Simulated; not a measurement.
The numbers below are computed, except where a source is named.
Minus the highest occupied eigenvalue as an estimate of the ionisation energy, Hf20+ to Hf39+. The LB94 potential has the -1/r tail that LDA and GGA lack but no energy functional. Level of theory: scalar-relativistic Kohn-Sham, LB94 model potential, spin-polarised, spherical densities, finite nucleus; open shells are filled with parallel spins first (spin-orbit coupling, left out, can overturn this in heavy ions); Fermi nuclear charge, rms radius 5.347 fm (a radial shooting solver on a logarithmic mesh with Libxc functionals).

species      configuration     HOMO  -e(HOMO) (eV)  <r> (bohr)  IE, NIST (eV)    kind
Hf20+        [Kr] 4d10 4f6    4f up         540.09       0.507            570  theory
Hf21+        [Kr] 4d10 4f5    4f up         582.70       0.498            610  theory
Hf22+        [Kr] 4d10 4f4    4f up         626.46       0.489            650  theory
Hf23+        [Kr] 4d10 4f3    4f up         671.35       0.480            690  theory
Hf24+        [Kr] 4d10 4f2    4f up         717.34       0.472            730  theory
Hf25+        [Kr] 4d10 4f1    4f up         764.42       0.464            772  theory
Hf26+            [Kr] 4d10       4d         1005.8       0.472           1002  theory
Hf27+             [Kr] 4d9  4d down         1052.9       0.468           1047  theory
Hf28+             [Kr] 4d8  4d down         1100.8       0.464           1094  theory
Hf29+             [Kr] 4d7  4d down         1149.2       0.459           1146  theory
Hf30+             [Kr] 4d6  4d down         1198.3       0.455           1195  theory
Hf31+             [Kr] 4d5    4d up         1254.9       0.452           1245  theory
Hf32+             [Kr] 4d4    4d up         1305.3       0.448           1311  theory
Hf33+             [Kr] 4d3    4d up         1356.4       0.444           1362  theory
Hf34+             [Kr] 4d2    4d up         1408.1       0.440           1417  theory
Hf35+             [Kr] 4d1    4d up         1460.4       0.436           1467  theory
Hf36+                 [Kr]       4p         1695.4       0.434           1669  theory
Hf37+    [Ar] 3d10 4s2 4p5  4p down         1748.7       0.431           1719  theory
Hf38+    [Ar] 3d10 4s2 4p4  4p down         1802.5       0.427           1776  theory
Hf39+    [Ar] 3d10 4s2 4p3    4p up         1861.5       0.426           1827  theory

Reference values: NIST Atomic Spectra Database (exp. = measured, semi-emp. = semi-empirical, theory = theoretical value adopted there). Open shells are spherical and high-spin; term and fine-structure splittings are not resolved. Spin-orbit splitting is averaged out at the scalar-relativistic level.

Cost: 20 timed runs behind this took 0.14 to 0.23 s of wall time each (median 0.17 s), on one thread (processor not recorded).
